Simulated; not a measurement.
Reactions of `CC[SiH2]CC`.

Computed with an electronic-structure code on PBE0-D4/def2-TZVP structures; ΔE is electronic, products minus reactants. CCSD(T)/CBS adds triple-zeta CCSD(T) − MP2 to the extrapolated MP2 energy (def2 sets, frozen cores). This one scheme is used for every species. DFT in def2-TZVPP. Triplets are unrestricted, without spin–orbit coupling. For Br, Ge outer-core shells are correlated without core-valence functions, which leaves a few kJ/mol of doubt a bond. Scalar relativity is left out up to krypton. Each species was taken in one conformer, which may not be the lowest.

```tsv
reaction	PBE-D4 (kJ/mol)	MP2/CBS(def2) (kJ/mol)	CCSD(T)/CBS(def2) (kJ/mol)
`CC[SiH2]CC` + HBr → `CC[SiH2]Br` + ethane	-106	-115	-110
`CC[SiH2]CC` → `CCCC` + `[SiH2]`	262	278	256
`CC[SiH2]CC` → ethane + `CC[SiH]`	224	245	226
`CC[SiH2]CC` → `CC[Si]CC` + H₂	249	264	254
`CC[SiH2]CC` + acetylene → `C#C[SiH2]CC` + ethane	-51	-53	-50
`CC[SiH2]CC` + H₂ → `CC[SiH2]C` + CH₄	-77	-75	-78
`CC[SiH2]CC` → `CC[SiH2]C` + `[CH2]` (triplet)	431	438	425
`CC[SiH2]CC` + `Cl[SiH2][NH][GeH3]` → `CC[N]([GeH3])[SiH2]Cl` + `CC[SiH3]`	59	62	60
`CC[SiH2]CC` + silanol → `CC[SiH2]O[SiH3]` + ethane	-108	-121	-121
`CC[SiH2]CC` + H–F → `CC[SiH2]F` + ethane	-136	-142	-143
```

Largest T1 diagnostic: 0.014, for `[SiH2]`.

Wall-clock times of runs on species here: PBE0-D4/def2-TZVP vibrational analysis (18 runs), 0.15 s to 4.3 min each. They ran on 2 to 4 threads of various AMD EPYC, Arm Neoverse and Intel Xeon processors (where recorded), plus one NVIDIA H100 GPU for 2 of the runs. Some shared hosts and GPUs; development build.
